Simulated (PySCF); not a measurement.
C2H5O, charge -1, singlet, geometry from GFN2-xTB (a state made from the parent by changing its charge) (in this run its highest filled SCF level lies above zero, so its values depend strongly on the basis, on diffuse functions most of all). Base run: B3LYP/6-31G* run with PySCF.

PySCF was given this input:
```python
from pyscf import gto, scf, dft

mol = gto.M(
    atom='''
C     1.179418   -0.151504    0.236929
C    -0.387982   -0.311621    0.145566
O    -1.019543    0.614248   -0.503646
H     1.629553   -0.974263    0.800349
H     1.603247   -0.133228   -0.766975
H     1.421715    0.790972    0.727662
H    -0.716444   -0.435613    1.252726
H    -0.530339   -1.383097   -0.279566
''',
    basis='6-31g*',
    charge=-1,
    spin=0,
    verbose=3,
)

mf = dft.RKS(mol)
mf.xc = 'b3lyp'
mf.kernel()
```

Each row names what was changed in the base input (with any setting that the change needs).

```csv
change,ΔE vs base (µEh),fitting functions
base,0.0,-
auxbasis = cc-pvtz-jkfit,-59.7,387
auxbasis = def2-svp-ri,-7912,214
auxbasis = even-tempered beta=1.6,-62.8,603
auxbasis = def2-universal-jfit,50.7,202
auxbasis = cc-pvqz-jkfit,-23.4,573
auxbasis = def2-universal-jkfit,-43.6,317
auxbasis = def2-tzvp-ri,-182,303
auxbasis = cc-pvtz-ri,-181,393
auxbasis = cc-pvdz-jkfit,-113,325
```

A fitting set is made for a task (jfit for Coulomb, jkfit for Coulomb and exchange, ri for correlation) and for a family of orbital bases.
